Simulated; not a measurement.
A set of 12 reactions (ligand exchange), with CCSD(T)/CBS values in kJ/mol:

```tsv
reaction	ΔE
`CC([SiH3])BF` + `OC(F)(F)F` → `FBOC(F)(F)F` + `CC[SiH3]`	-110.1
`CO[CH2][GaH][OH]` + HCl → `[OH][GaH][Cl]` + `COC`	-148.7
`C=NB(C)[SiH3]` + HCl → `CB([SiH3])Cl` + `C=N`	19.6
`C[SiH2][SiH2][SeH]` + `OB(O)S` → `C[SiH2]SB(O)O` + `[SiH3][SeH]`	-66.1
`CCOBF` + `C#C[SeH]` → `C#C[Se]BF` + `CCO`	82.9
`CC[Si](N)(N)F` + `C=N` → `C=N[Si](N)(N)F` + `CC`	-55.2
`[SiH3][O][AlH][SiH3]` + HCl → `[SiH3][AlH][Cl]` + `O[SiH3]`	-5.2
`FB(S)[SiH2][SiH3]` + CH₃NH₂ → `CN[SiH2][SiH3]` + `FBS`	-52.8
`OC[SiH](F)S` + NH₃ → `N[SiH](F)CO` + H₂S	-3.8
`CO[SiH]([SiH3])Cl` + H₂S → `CO[SiH]([SiH3])S` + HCl	37.5
`[NH2][Sn][F]` + HBr → `[F][Sn][Br]` + NH₃	-102.7
`C[SiH](Cl)[NH][AlH2]` + `BN` → `BN[SiH](C)Cl` + `[NH2][AlH2]`	17.8
```

Calculated with an electronic-structure code (gas phase, PBE0-D4/def2-TZVP geometries, no zero-point term in ΔE). CCSD(T)/CBS is the MP2 limit (def2-TZVPP, def2-QZVPP) plus CCSD(T) − MP2 in def2-TZVPP, frozen cores. This one scheme is used for every species. DFT in def2-TZVPP. B3LYP here is the variant with VWN-RPA as its local correlation; programs differ in this. Elements past krypton have def2 core potentials. For Br, Ga, Se, Sn outer-core shells are correlated without core-valence functions, which leaves a few kJ/mol of doubt a bond. Scalar relativity is left out up to krypton. Each species was taken in one conformer, which may not be the lowest.

Q: Give the mean, mean absolute and largest difference (level minus CCSD(T)/CBS, kJ/mol) for: r2SCAN-D4, PBE0-D4, ωB97X-V, ωB97M-V, B2PLYP, PBE, r2SCAN, PBE0, B3LYP, HF/def2-TZVPP, MP2/def2-TZVPP, CCSD/def2-TZVPP, CCSD(T)/def2-TZVPP, MP2/CBS(def2). (Best estimate.)

A: Computed: 
| level | mean | mean absolute | largest |
| --- | --- | --- | --- |
| r2SCAN-D4 | 1.0 | 3.6 | 12.5 |
| PBE0-D4 | 1.9 | 5.3 | 9.9 |
| ωB97X-V | -0.1 | 1.9 | -6.5 |
| ωB97M-V | -0.2 | 2.1 | 5.9 |
| B2PLYP | -0.8 | 3.7 | -8.9 |
| PBE | 3.9 | 7.1 | 16.4 |
| r2SCAN | 0.6 | 3.8 | 11.7 |
| PBE0 | 1.1 | 5.1 | 9.7 |
| B3LYP | -0.2 | 4.9 | 11.2 |
| HF/def2-TZVPP | -9.2 | 14.4 | -36.5 |
| MP2/def2-TZVPP | -1.0 | 2.8 | -7.6 |
| CCSD/def2-TZVPP | 0.0 | 3.3 | 6.5 |
| CCSD(T)/def2-TZVPP | 1.1 | 2.1 | 8.2 |
| MP2/CBS(def2) | -2.1 | 3.1 | -9.1 |

The largest T1 diagnostic in the set is 0.017, for `[NH2][Sn][F]` (customary mark 0.02).

CCSD(T)/CBS is a level of theory with its own doubt, and the functionals carry their triple-zeta basis error, so these figures describe this set and don't rank the functionals.

Wall times of runs on species here (2 to 15 atoms): PBE0-D4/def2-TZVPP single point (42 runs), 0.2 to 14 s each on 2 to 4 threads, plus one NVIDIA H100 GPU for 2 of the runs; B97M-V/def2-TZVPP single point (32 runs), 0.55 to 26 s each on 2 to 4 threads; wB97M-V/def2-TZVPP single point (42 runs), 0.7 to 39 s each on 2 to 4 threads, plus one NVIDIA H100 GPU for 2 of the runs; MP2/def2-QZVPP single point (33 runs), 3.8 to 96 s each on 2 to 4 threads, plus one NVIDIA H100 GPU for 2 of the runs; CCSD(T)/def2-QZVPP single point (9 runs), 0.95 s to 4.8 min each on 2 threads; PBE0-D4/def2-TZVP vibrational analysis (32 runs), 1.5 s to 10 min each on 2 to 4 threads. They ran on various AMD EPYC, Arm Neoverse and Intel Xeon processors (where recorded). Some hosts and some GPUs were shared, and the program was a development build.
